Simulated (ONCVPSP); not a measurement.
## Scattering properties, ONCV potential for germanium

ONCVPSP 4.0.1 input, shortened (lines: element, Z, core and valence counts, functional; n l f; lmax; l rc ep ncon nbas qcut; lloc lpopt rc5 dvloc0; l nproj debl; icmod fcfact rcfact), BLYP, scalar-relativistic:

```
  Ge 32.00    3    5  -106131      upf
    1    0    2.00
    2    0    2.00
    2    1    6.00
    3    0    2.00
    3    1    6.00
    3    2   10.00
    4    0    1.50
    4    1    2.50
    2
    0    1.20    0.00    4    8   12.10
    1    1.05    0.00    3    7   15.40
    2    0.70    0.00    4    9   22.40
    4    5    0.65    0.00
    0    2    1.80
    1    2    3.20
    2    2    3.20
    3    4.25    1.30
```

The phase is arctan(r·R′/R) of the radial function R(r), unwrapped; energies in Ha, scanned from -8 to 5 Ha. A pole is an energy at which the radial function vanishes at the test radius. The pseudo phase is shifted by a multiple of π to meet the all-electron one at the reference energy, and phase errors are pseudo minus all-electron; the curves can meet again beyond the range given. Levels narrower than the energy grid can be missing from the lists of poles.

```tsv
channel	radius (bohr)	reference energy (Ha)	poles, all-electron	poles, pseudo	unbroken range about the reference energy with phases within 0.05 rad	phase error 1 Ha above the reference energy (rad)
s	1.22	-0.45	-5.85	-5.85	the whole range	-0.000
p	1.07	-0.15	-3.23	-3.23	the whole range	+0.000
d	0.71	-1.10	4.57	4.57	the whole range	-0.000
```

Phases in the d channel:

| E (Ha) | all-electron | pseudo |
| --- | --- | --- |
| -7.96 | 0.853 | 0.853 |
| -7.60 | 0.813 | 0.813 |
| -7.24 | 0.767 | 0.767 |
| -6.88 | 0.716 | 0.716 |
| -6.52 | 0.656 | 0.656 |
| -6.16 | 0.589 | 0.589 |
| -5.80 | 0.510 | 0.510 |
| -5.44 | 0.421 | 0.421 |
| -5.08 | 0.318 | 0.318 |
| -4.72 | 0.202 | 0.202 |
| -4.36 | 0.074 | 0.074 |
| -4.00 | -0.065 | -0.065 |
| -3.64 | -0.209 | -0.209 |
| -3.28 | -0.354 | -0.354 |
| -2.92 | -0.494 | -0.494 |
| -2.56 | -0.624 | -0.624 |
| -2.20 | -0.741 | -0.741 |
| -1.84 | -0.846 | -0.846 |
| -1.48 | -0.938 | -0.938 |
| -1.12 | -1.018 | -1.018 |
| -0.76 | -1.087 | -1.087 |
| -0.40 | -1.149 | -1.149 |
| -0.04 | -1.202 | -1.202 |
| 0.32 | -1.250 | -1.250 |
| 0.68 | -1.292 | -1.292 |
| 1.04 | -1.330 | -1.330 |
| 1.40 | -1.364 | -1.364 |
| 1.76 | -1.395 | -1.395 |
| 2.12 | -1.423 | -1.423 |
| 2.48 | -1.449 | -1.449 |
| 2.84 | -1.473 | -1.473 |
| 3.20 | -1.496 | -1.496 |
| 3.56 | -1.517 | -1.517 |
| 3.92 | -1.537 | -1.537 |
| 4.28 | -1.556 | -1.556 |
| 4.64 | -1.574 | -1.574 |
| 5.00 | -1.592 | -1.592 |

Cost: the ONCVPSP run behind this took 3.8 s of wall time on one thread (processor not recorded).
